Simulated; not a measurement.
Species: Lr III. Configuration: [Xe] 4f14 5d10 5f14 6s1.75 6p6 7s1 7p0.25 (fractional occupations, a model configuration). Method: scalar-relativistic Kohn-Sham, LDA (Slater exchange, Perdew-Wang correlation), spin-polarised, spherical densities, finite nucleus; open shells are filled with parallel spins first (spin-orbit coupling, left out, can overturn this in heavy ions); Fermi nuclear charge, rms radius 5.95 fm (estimated from 0.836 A^(1/3) + 0.57 fm); computed with a radial shooting solver on a logarithmic mesh with Libxc functionals.

Radial electron density D(r) = 4 pi r^2 rho(r):

```
   r/bohr * D(r) (the largest magnitude, 209, reaches the edge; | marks zero)
 0.002067 |                      *
 0.002846 |                            *
  0.00392 |                                   *
 0.005398 |                                       *
 0.007433 |                                        *
  0.01032 |                                     *
  0.01421 |                                  *
  0.01957 |                                      *
  0.02695 |                                                 *
  0.03711 |                                                      *
  0.05111 |                                              *
  0.07038 |                                            *
  0.09771 |                                                     *
   0.1346 |                                            *
   0.1853 |                                   *
   0.2552 |                                        *
   0.3514 |                       *
   0.4839 |              *
   0.6718 |             *
   0.9252 |       *
    1.274 |   *
    1.755 | *
    2.416 *
    3.327 *
    4.619 *
    6.361 *
     8.76 *
```

D(r) has 5 maxima, at r = 0.00670, 0.0357, 0.102, 0.243, 0.559 bohr, and minima at 0.0143, 0.0629, 0.177, 0.488 bohr, inside which lie 1.81, 10.63, 30.37, 63.26 electrons.

The run behind this took 0.51 s on one thread of Arm Neoverse N1. The host was shared, so the time is rough.
